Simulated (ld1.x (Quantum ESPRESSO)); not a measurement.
**Debugging a pseudopotential input (radium (Ra), ld1.x (Quantum ESPRESSO) 7.5)**

Command:

```bash
ld1.x < Ra.in > Ra.out
```

Input:

```
&input
   title='Ra', zed=88., rel=1, dft='PBESOL', iswitch=3, latt=1,
   config='[Rn] 6d0 7s1.5 7p0.5',
   nld=3, rlderiv=4.55, eminld=-5.0, emaxld=5.0, deld=0.02
 /
 &inputp
   pseudotype=2, tm=.true., lloc=-1, rcloc=2.25,
   nlcc=.true., rcore=2.00,
   file_pseudopw='Ra.UPF', file_wfcaegen='ae.wfc', file_wfcncgen='nc.wfc', file_beta='beta', file_chi='chi'
 /
3
6S  1  0   2.00   0.00  2.35  2.35  0.0
6P  2  1   6.00   0.00  3.05  3.05  0.0
6D  3  2   0.00   0.00  4.20  4.20  0.0
 &test
   configts(1)='6s2 6p6 6d0 7s1.5 7p0.5'
 /
```

This is an input that runs to its end, with one change: Latter correction switched on. The unchanged file is no sound one. ld1.x takes every shell without a wave as core, so the model core holds the 7p, 7s electrons as well and exchange and correlation see them twice. This cancels in the reference configuration, but the file is broken for other ones, and its errors say nothing about a proper core correction.

**Question.** How does the run end?

**Answer.** The program runs through. The occupied levels of the test differ from the all-electron ones by at most 0.01502 Ry (unchanged input: 0.01703 Ry). All-electron levels move: 6s -2.677 Ry (was -2.627), 6p -1.319 Ry (was -1.271), 7s -0.319 Ry (was -0.272), 7p -0.178 Ry (was -0.097). Messages: Warning: convergence not achieved.

```

     Etot =  -49935.988212 Ry,  -24967.994106 Ha, -679413.731403 eV
     Etotps =   -50.539908 Ry,     -25.269954 Ha,    -687.630485 eV

     Ekin =      10.360029 Ry,       5.180015 Ha,     140.955376 eV
     Encl =     -97.405225 Ry,     -48.702612 Ha,   -1325.265600 eV
     Ehrt =      37.037255 Ry,      18.518628 Ha,     503.917529 eV
     Ecxc =      -8.667465 Ry,      -4.333732 Ha,    -117.926864 eV
     (Ecc =      -1.168417 Ry,      -0.584209 Ha,     -15.897128 eV)
     Epseu=       8.135497 Ry,       4.067748 Ha,     110.689074 eV

     ---------------------- End of pseudopotential test ----------------------
```

Cost: of two timed runs behind this, the shorter needed 1.2 s of wall time and the longer 9.7 s, on one thread (processor not recorded).
